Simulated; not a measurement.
Computed with an electronic-structure code on PBE0-D4/def2-TZVP structures; ΔE is electronic, products minus reactants. CCSD(T)/CBS is the MP2 limit (def2-TZVPP, def2-QZVPP) plus CCSD(T) − MP2 in def2-TZVPP, frozen cores. This one scheme is used for every species. DFT in def2-TZVPP. B3LYP here is the variant with VWN-RPA as its local correlation; programs differ in this. Scalar relativity is left out up to krypton.

Consider the substitution at a C–Cl bond: `C[CH](Cl)[ZnH]` + H–F → `C[CH](F)[ZnH]` + HCl.

Problem. Is it downhill or uphill in electronic energy at CCSD(T)/CBS, and by how much? (Best estimate.)

Solution. The calculation gave: Uphill: ΔE = +43.7 kJ/mol.

Problem. What do these levels give: PBE-D4, B3LYP-D4, HF/def2-TZVPP, SCS-MP2/def2-TZVPP, MP2/CBS(def2), CCSD/CBS(def2)? (Best estimate.)

Solution. The calculation gave: PBE-D4 32.4, B3LYP-D4 28.8, HF/def2-TZVPP 22.2, SCS-MP2/def2-TZVPP 40.7, MP2/CBS(def2) 55.8, CCSD/CBS(def2) 40.5 kJ/mol.

Largest T1 diagnostic among the species: 0.014.

The D4 term adds +7.0 kJ/mol with B3LYP and +3.6 kJ/mol with PBE0; it sums over pairs of atoms, weighted by their polarisabilities, and B3LYP, whose exchange is more repulsive, gets the larger term. In def2-TZVPP, CCSD(T) changes the Hartree–Fock value by +15.3 kJ/mol (the triples alone add +3.2 kJ/mol) and MP2 changes it by +27.4 kJ/mol. From PBE to PBE0 (25 % exact exchange), in def2-TZVPP and without D4, ΔE moves by +4.2 kJ/mol.

Wall-clock times of runs on species here (2 to 9 atoms): CCSD(T)/def2-TZVPP single point (2 runs), 0.25 s each on 2 threads; PBE0-D4/def2-TZVP relaxation (4 runs), 0.65 to 26 s each on 2 to 4 threads. They ran on AMD EPYC 7R43 or Arm Neoverse V1 (where recorded). Some hosts were shared, and the program was a development build.
